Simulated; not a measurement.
`Brc1ccsc1` + HCl → `Clc1ccsc1` + HBr at 400 K and 1 bar (substitution at a C–Br bond).

Gas-phase electronic energies from the program, PBE0-D4/def2-TZVP geometries. CCSD(T)/CBS is the MP2 limit (def2-TZVPP, def2-QZVPP) plus CCSD(T) − MP2 in def2-TZVPP, frozen cores. This one scheme is used for every species. For Br outer-core shells are correlated without core-valence functions, which leaves a few kJ/mol of doubt a bond. Scalar relativity is left out up to krypton.

| species | CCSD(T)/CBS energy (Eh) | H − E (kJ/mol) | S (J/(mol·K)) |
| --- | --- | --- | --- |
| `Brc1ccsc1` | -3125.09364 | 177.0 | 354.6 |
| HCl | -460.38127 | 29.6 | 195.4 |
| `Clc1ccsc1` | -1011.55278 | 177.7 | 342.3 |
| HBr | -2573.91920 | 27.6 | 207.2 |

H − E and S are ideal-gas, rigid-rotor, harmonic terms from PBE0-D4/def2-TZVP. 1 Eh = 2625.50 kJ/mol, R = 8.31446 J/(mol·K).

Question: By hand: ΔE, ΔH, ΔS and ΔG.

Answer: ΔE = (-1011.55278) + (-2573.91920) − (-3125.09364) − (-460.38127) = 0.00293 Eh = 7.7 kJ/mol. Δ(H − E) = 177.7 + 27.6 − 177.0 − 29.6 = -1.3, so ΔH = 6.4 kJ/mol. ΔS = 342.3 + 207.2 − 354.6 − 195.4 = -0.5 J/(mol·K). ΔG = 6.4 − 400 × (-0.5)/1000 = 6.6 kJ/mol.

Question: By hand: the equilibrium constant, and the temperature at which ΔG would vanish if ΔH and ΔS stayed fixed.

Answer: log₁₀ K = −ΔG/(RT ln 10) = -0.9. ΔH and −TΔS have one sign here, so there is no such temperature.

The number of gas molecules stays the same, so ΔS is small and ΔH decides. A doubt of 5 kJ/mol in ΔE shifts log₁₀ K by 0.7 here. These are equilibria of isolated gas molecules and say nothing of rates. Largest T1 diagnostic: 0.012 (customary marks: 0.02 for closed shells, 0.045 for open ones).

ΔS is within the doubt of such terms, so its sign, and with it that verdict, could turn.

Wall times of runs on species here (2 to 9 atoms): PBE0-D4/def2-TZVPP single point (4 runs), 0.2 to 4.8 s each on 2 to 4 threads; PBE0-D4/def2-TZVP relaxation (4 runs), 0.65 to 46 s each on 2 to 4 threads; MP2/def2-QZVPP single point (2 runs), 17 to 37 s each on 4 threads; PBE0-D4/def2-TZVP vibrational analysis (4 runs), 1.5 s to 3.9 min each on 2 to 4 threads. They ran on various AMD EPYC, Arm Neoverse and Intel Xeon processors (where recorded). Some hosts were shared with other jobs. The program was a development build.
